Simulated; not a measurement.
Reactions of CH4ClNOSi (`N=C(Cl)[SiH2]O`).

Computed with an electronic-structure code on PBE0-D4/def2-TZVP structures; ΔE is electronic, products minus reactants. CBS: MP2 limit from def2 TZ/QZ plus the TZ coupled-cluster correction, frozen cores. This one scheme is used for every species. DFT in def2-TZVPP. def2 core potentials past Kr. For Br, Sb outer-core shells are correlated without core-valence functions, which leaves a few kJ/mol of doubt a bond. Scalar relativity is left out up to krypton. Each species was taken in one conformer, which may not be the lowest.

| reaction | CCSD(T)/CBS(def2) (kcal/mol) |
| --- | --- |
| `N=C(Cl)[SiH2]O` + CH₄ → `C[SiH2]C(=N)Cl` + H₂O | 22.9 |
| `N=C(Cl)[SiH2]O` + HBr → `N=C(Br)[SiH2]O` + HCl | 1.6 |
| `N=C(Cl)[SiH2]O` + H₂ → `N=C([SiH3])Cl` + H₂O | 18.5 |
| `N=C(Cl)[SiH2]O` + H₂ → `N=C[SiH2]O` + HCl | ? |
| `N=C(Cl)[SiH2]O` + `C=[N][SbH2]` → `C=[N][SbH][SiH2]O` + `N=CCl` | -0.5 |
| `N=C(Cl)[SiH2]O` + NH₃ → `N=C(N)Cl` + silanol | ? |

Problem. Fill in the missing values. (Estimate.)

Solution. Computed: `N=C(Cl)[SiH2]O` + H₂ → `N=C[SiH2]O` + HCl: -9.7 kcal/mol; `N=C(Cl)[SiH2]O` + NH₃ → `N=C(N)Cl` + silanol: +5.9 kcal/mol.

Largest T1 diagnostic: 0.015, for `C=[N][SbH2]`.

Wall times of runs on species here (2 to 11 atoms): PBE0-D4/def2-TZVPP single point (16 runs), 0.05 to 8.6 s each; PBE0-D4/def2-TZVP vibrational analysis (15 runs), 0.15 s to 4.1 min each. They ran on 2 to 4 threads of various AMD EPYC, Arm Neoverse and Intel Xeon processors (where recorded). Some hosts were shared with other jobs. The program was a development build.
